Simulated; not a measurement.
Values are calculated unless marked as measured or tabulated.
The actinium ion Ac+, 88 electrons, occupied as [Rn] 7s2. Level of theory: scalar-relativistic Kohn-Sham, Slater X-alpha with alpha = 1.001, spin-polarised, spherical densities, finite nucleus; Fermi nuclear charge, rms radius 5.6697 fm (a radial shooting solver on a logarithmic mesh with Libxc functionals).

Radial electron density D(r) = 4 pi r^2 rho(r):

| r (bohr) | D(r) (e/bohr) |
|---|---|
| 0.001236 | 24.65 |
| 0.00145 | 30.26 |
| 0.001701 | 36.89 |
| 0.001997 | 44.62 |
| 0.002324 | 52.99 |
| 0.002728 | 62.83 |
| 0.003201 | 73.56 |
| 0.003727 | 84.28 |
| 0.004373 | 95.65 |
| 0.005132 | 106.4 |
| 0.005974 | 115.4 |
| 0.007011 | 122.6 |
| 0.008228 | 126.8 |
| 0.009655 | 127.4 |
| 0.01124 | 124.8 |
| 0.01319 | 120.0 |
| 0.01548 | 114.9 |
| 0.01802 | 112.6 |
| 0.02115 | 115.6 |
| 0.02482 | 125.6 |
| 0.02889 | 140.7 |
| 0.0339 | 158.3 |
| 0.03978 | 171.2 |
| 0.04669 | 173.3 |
| 0.05435 | 164.1 |
| 0.06378 | 148.5 |
| 0.07485 | 138.2 |
| 0.08714 | 141.3 |
| 0.1023 | 155.5 |
| 0.12 | 166.4 |
| 0.1397 | 159.4 |
| 0.1639 | 133.7 |
| 0.1924 | 107.5 |
| 0.2258 | 100.6 |
| 0.2628 | 110.9 |
| 0.3084 | 118.6 |
| 0.3619 | 105.8 |
| 0.4214 | 78.98 |
| 0.4945 | 53.12 |
| 0.5803 | 40.32 |
| 0.6755 | 36.29 |
| 0.7927 | 31.80 |
| 0.9303 | 24.22 |
| 1.092 | 16.65 |
| 1.271 | 11.92 |
| 1.491 | 9.101 |
| 1.75 | 6.913 |
| 2.038 | 4.825 |
| 2.391 | 2.963 |
| 2.806 | 1.788 |
| 3.267 | 1.196 |
| 3.833 | 0.8084 |
| 4.498 | 0.4848 |
| 5.279 | 0.2292 |
| 6.146 | 0.08490 |
| 7.212 | 0.02130 |
| 8.463 | 0.003644 |
| 9.853 | 0.0004603 |

D(r) has 4 maxima, at r = 0.00913, 0.0441, 0.123, 0.306 bohr, and minima at 0.0182, 0.0779, 0.219 bohr, inside which lie 1.85, 10.86, 30.15 electrons.

The run behind this took 0.38 s of wall time on one thread (processor not recorded).
